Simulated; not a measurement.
Ds, configuration [Rn] 5f14 6d9 7s1 (a chosen configuration; the ground configuration is not known).

Calculated with a radial shooting solver on a logarithmic mesh with Libxc functionals: Dirac Kohn-Sham, SOGGA, spin-unpolarised, spherical densities, point nucleus; open shells are shared between the two j in proportion to 2j + 1.

Energy parts (eV):
| part | energy |
|---|---|
| total | -1229500.36 |
| kinetic | 1756578.18 |
| electron-nucleus | -3408700.16 |
| Hartree | 440818.93 |
| exchange-correlation | -18197.31 |

Orbitals (lengths in bohr, moments of r in powers of bohr):
orbital	occ.	eigenvalue (eV)	<r^2>	<1/r>
1s1/2	2	-183430.4	0.0001482	182.7
2s1/2	2	-36939.70	0.002116	48.49
2p1/2	2	-35754.57	0.001385	48.09
2p3/2	4	-25926.46	0.002538	28.13
3s1/2	2	-9831.257	0.01399	16.95
3p1/2	2	-9306.962	0.01232	16.76
3p3/2	4	-6939.443	0.01832	11.43
3d3/2	4	-6198.174	0.01343	11.33
3d5/2	6	-5786.650	0.01495	10.53
4s1/2	2	-2770.764	0.06311	7.186
4p1/2	2	-2525.912	0.06167	7.038
4p3/2	4	-1856.498	0.08607	5.227
4d3/2	4	-1498.286	0.08197	5.060
4d5/2	6	-1388.742	0.08895	4.772
4f5/2	6	-917.8904	0.07675	4.556
4f7/2	8	-885.9195	0.07983	4.448
5s1/2	2	-699.6016	0.2462	3.300
5p1/2	2	-593.5589	0.2577	3.173
5p3/2	4	-404.8161	0.3574	2.471
5d3/2	4	-256.8887	0.4079	2.265
5d5/2	6	-230.0698	0.4441	2.145
6s1/2	2	-118.3097	1.058	1.440
6p1/2	2	-81.9626	1.237	1.315
5f5/2	6	-57.6454	0.6495	1.750
5f7/2	8	-52.2929	0.6833	1.703
6p3/2	4	-45.1931	1.897	1.009
7s1/2	1	-8.1033	7.873	0.4873
6d3/2	3.6	-7.2131	3.984	0.7119
6d5/2	5.4	-4.8023	4.926	0.6458
7p1/2	0	-2.2164	15.64	0.3534

The highest occupied level is 6d5/2 at -4.802 eV. Summed over all electrons, <r^2> = 79.93 bohr^2, which gives a Langevin (diamagnetic) susceptibility term of -63.3 x 10^-6 cm^3/mol.

Run time: the calculation behind this took 0.25 s (wall time) on one thread of Arm Neoverse V2. The host was shared with other jobs.
